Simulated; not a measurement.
Computed with an electronic-structure code on PBE0-D4/def2-TZVP structures; ΔE is electronic, products minus reactants. CCSD(T)/CBS is the MP2 limit (def2-TZVPP, def2-QZVPP) plus CCSD(T) − MP2 in def2-TZVPP, frozen cores. DFT in def2-TZVPP. B3LYP here is the variant with VWN-RPA as its local correlation; programs differ in this. Each species was taken in one conformer, which may not be the lowest.

`CB[SiH2][SiH2][AlH2]` + `CCN` → `CB[SiH2]CC` + `N[SiH2][AlH2]`  (formal exchange of groups at the Si–Si bond)

```
             level  ΔE (kJ/mol)
            PBE-D4        -47.1
           ωB97X-V        -69.0
              PBE0        -57.7
             B3LYP        -77.7
     HF/def2-TZVPP        -97.5
   CCSD/def2-TZVPP        -74.2
CCSD(T)/def2-TZVPP        -68.5
     HF/def2-QZVPP        -98.9
```

Q: What does CCSD(T)/CBS give? (Estimate.)

A: the program gave: -70.3 kJ/mol. The listed levels differ from it by 23.2, 1.3, 12.6, -7.4, -27.2, -3.9, 1.8, -28.6 kJ/mol.

Largest T1 diagnostic among the species: 0.014.

The D4 term adds +7.8 kJ/mol with B3LYP and +4.0 kJ/mol with PBE0; it sums over pairs of atoms, weighted by their polarisabilities, and B3LYP, whose exchange is more repulsive, gets the larger term. In def2-TZVPP, CCSD(T) changes the Hartree–Fock value by +29.1 kJ/mol (the triples alone add +5.8 kJ/mol) and MP2 changes it by +20.2 kJ/mol. From PBE to PBE0 (25 % exact exchange), in def2-TZVPP and without D4, ΔE moves by −6.1 kJ/mol.

CCSD(T)/CBS has its own doubt, a few kJ/mol and more with outer-core shells, so smaller differences from it don't rank the levels.

Wall-clock times of runs on species here (9 to 16 atoms): PBE-D4/def2-TZVPP single point (4 runs), 1.2 to 4.2 s each; wB97X-V/def2-TZVPP single point (4 runs), 3.1 to 14 s each; PBE0-D4/def2-TZVP relaxation (4 runs), 7.5 s to 1.9 min each; CCSD(T)/def2-TZVPP single point (4 runs), 19 s to 20 min each. They ran on 2 to 4 threads of various AMD EPYC, Arm Neoverse and Intel Xeon processors (where recorded). Some hosts were shared, and the program was a development build.
